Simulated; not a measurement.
All-electron atom: Fe II in [Ar] 3d6 4s1. Method: non-relativistic Kohn-Sham, revPBE, spin-unpolarised, spherical densities, point nucleus; computed with a radial shooting solver on a logarithmic mesh with Libxc functionals.

Normalised radial functions P(r) = r R(r), r in bohr:

```
   r/bohr * 3p, o 3d (the largest magnitude, 1.14, reaches the edge; | marks zero, & curves that meet)
 0.002556                             &
 0.003355                             &
 0.004439                             &
 0.005827                             &
  0.00771                             &
   0.0102                             &
  0.01339                             o*
  0.01772                             o*
  0.02326                             o *
  0.03077                             o  *
  0.04071                             o    *
  0.05344                             o      *
  0.07071                             |o       *
  0.09281                             |o          *
   0.1228                             |  o          *
   0.1625                             |    o        *
   0.2133                             |       o *
   0.2822                             | *        o
   0.3704                    *        |               o
   0.4901         *                   |                   o
   0.6484  *                          |                     o
   0.8511   *                         |                     o
    1.126          *                  |                  o
    1.478                  *          |             o
    1.956                        *    |         o
    2.588                            *|     o
    3.397                             *  o
    4.494                             *o
    5.899                             &
    7.805                             &
    10.33                             &
```

3p: eigenvalue -68.084 eV, 1 radial node at r = 0.299 bohr, <r> = 0.862 bohr, 90 % of the charge inside 1.33 bohr. 3d: eigenvalue -16.089 eV, 0 radial nodes, <r> = 1.10 bohr, 90 % of the charge inside 1.93 bohr.

The run behind this took 0.15 s on one thread (processor not recorded).
